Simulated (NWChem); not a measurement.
|  | SMILES | formula | geometry optimised at |
|---|---|---|---|
| A | C[NH][Al]([F])[F] | CH4AlF2N | PBE-D3(BJ)/def2-SVP |
| B | C[O][Ge][Cl] | CH3ClGeO, singlet | PBE0/def2-SVP |
| C | NB(N)Cl | BN2H4Cl | PBE-D3(BJ)/def2-SVP |
| D | C1[SiH2]C=NC=1 | C3H5NSi | PBE0/def2-SVP |

**Question.** Rank by dipole moment, lowest first, as NWChem gives it at HCTH/407/def2-SVP. Flexible species stand in one conformer each, which need not be the lowest.

**Answer.** B (1.18 D), D (1.44 D), A (2.53 D), C (2.89 D)
